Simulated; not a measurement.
Reaction (formal exchange of groups at a C–C bond): `ClCC1=C[SiH2]1` + `Cl[SiH2]I` → `ClC[SiH](Cl)I` + `C1=C[SiH2]1`

Isolated molecules relaxed with PBE0-D4/def2-TZVP; ΔE leaves out vibrations. CBS: MP2 limit from def2 TZ/QZ plus the TZ coupled-cluster correction, frozen cores. DFT in def2-TZVPP. Elements past krypton have def2 core potentials. For I outer-core shells are correlated without core-valence functions, which leaves a few kJ/mol of doubt a bond. Each species was taken in one conformer, which may not be the lowest.

`ClCC1=C[SiH2]1`:

Z-matrix (Å, degrees):
```
C
C 1 1.474
Cl 1 1.786 2 111.6
H 1 1.091 2 112.1 3 120.0
H 1 1.091 2 110.4 3 -118.2
Si 2 1.809 1 154.7 3 45.9
C 2 1.332 1 136.9 3 -136.0
H 6 1.483 2 121.8 1 74.8
H 6 1.481 2 121.2 1 -77.5
H 7 1.084 2 135.6 1 1.2
```

`Cl[SiH2]I`:

```xyz
5

Cl   -1.049   -0.347   -1.670
Si   -0.119   -0.071    0.129
I     2.035    1.007   -0.170
H     0.101   -1.393    0.748
H    -0.967    0.804    0.964
```

`ClC[SiH](Cl)I`:

Z-matrix (Å, degrees):
```
C
Si 1 1.872
Cl 1 1.779 2 109.0
H 1 1.090 2 111.8 3 -120.0
H 1 1.091 2 110.2 3 118.6
I 2 2.423 1 110.2 3 66.9
Cl 2 2.049 1 107.3 3 -173.0
H 2 1.476 1 111.3 3 -54.1
```

`C1=C[SiH2]1`:

```xyz
7

C     0.549    0.631    0.544
C    -0.763    0.420    0.486
Si    0.135   -0.663   -0.649
H     1.207    1.288    1.100
H    -1.639    0.830    0.974
H     0.159   -0.409   -2.109
H     0.352   -2.097   -0.345
```

```json
{"level": "r2SCAN-D4", "ΔE (kcal/mol)": "-5.4"}
{"level": "r2SCAN0-D4", "ΔE (kcal/mol)": "-5.3"}
{"level": "CAM-B3LYP", "ΔE (kcal/mol)": "-4.0"}
{"level": "LC-ωPBE", "ΔE (kcal/mol)": "-5.0"}
{"level": "CCSD/def2-SVP", "ΔE (kcal/mol)": "-2.6"}
{"level": "CCSD(T)/def2-SVP", "ΔE (kcal/mol)": "-2.6"}
{"level": "MP2/def2-TZVPP", "ΔE (kcal/mol)": "-5.5"}
{"level": "HF/CBS(def2)", "ΔE (kcal/mol)": "-2.9"}
```

Task: What does CCSD(T)/CBS give? (An estimate is asked.)

Result: Computed: -6.0 kcal/mol. The listed levels differ from it by 0.6, 0.7, 2.0, 1.0, 3.4, 3.4, 0.5, 3.1 kcal/mol.

Largest T1 diagnostic among the species: 0.013.

The D4 term adds −1.2 kcal/mol with B3LYP and −0.6 kcal/mol with PBE0; it sums over pairs of atoms, weighted by their polarisabilities, and B3LYP, whose exchange is more repulsive, gets the larger term. At CCSD(T), def2-SVP lies +3.4 kcal/mol from the extrapolated value and def2-TZVPP +0.7 kcal/mol.

B3LYP here is the variant with VWN-RPA as its local correlation; programs differ in this.

CCSD(T)/CBS has its own doubt, a few kJ/mol and more with outer-core shells, so smaller differences from it don't rank the levels.

Wall-clock times of runs on species here (5 to 10 atoms): CCSD(T)/def2-SVP single point (4 runs), 0.85 to 7.5 s each; LC-wPBE/def2-TZVPP single point (3 runs), 1.7 to 3.5 s each; PBE0-D4/def2-TZVPP single point (4 runs), 1.4 to 8.5 s each; r2SCAN0-D4/def2-TZVPP single point (4 runs), 2.4 to 9.1 s each; CCSD(T)/def2-TZVPP single point (4 runs), 8.5 s to 4.6 min each; PBE0-D4/def2-TZVP vibrational analysis (4 runs), 22 s to 2.9 min each. They ran on 2 to 4 threads of Intel Xeon Platinum 8259CL or Intel Xeon at 2.7 GHz (where recorded). Some hosts were shared, so the times are rough. The program was a development build.
